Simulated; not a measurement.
A geometry optimisation was started from the structure below. [Hf(OH)3]+ (intended: SMILES [OH][Hf+]([OH])[OH]), reference geometry (rough xTB geometry).

```xyz
7

Hf     0.0695    -0.0938     0.1017
O      1.5857    -0.1208    -0.9519
H      2.4853    -0.4364    -1.1061
O     -0.3943    -0.9294     1.6841
H     -1.1945    -0.9118     2.2273
O     -1.2861     0.9825    -0.5702
H     -1.2656     1.5098    -1.3850
```
Charge +1, spin multiplicity 1.

Level of theory: PBE/def2-TZVP with def2 ECPs, restricted as run.

After 9 energy evaluations the energy has fallen by 0.67 eV and the intended bonds are there. The end point (C3v): minimum.

Final geometry:
```xyz
7

Hf     0.2674     0.5680     0.3794
O      1.6860    -0.2204    -0.5734
H      2.2248    -0.7926    -1.1399
O     -0.4765    -0.6544     1.6018
H     -0.9177    -1.4155     2.0077
O     -1.0482     1.2183    -0.7989
H     -1.7358     1.2969    -1.4767
```

Spin–orbit coupling is left out, which matters for heavy atoms. Bonds are judged by distance (1.2 times the sum of covalent radii, 1.32 for bridging hydrogen, 1.5 where pieces are held stiffly; atoms across a flat four-ring of two O, N, S or halogen bridges, and doubly bridged s-block atoms, are not joined).
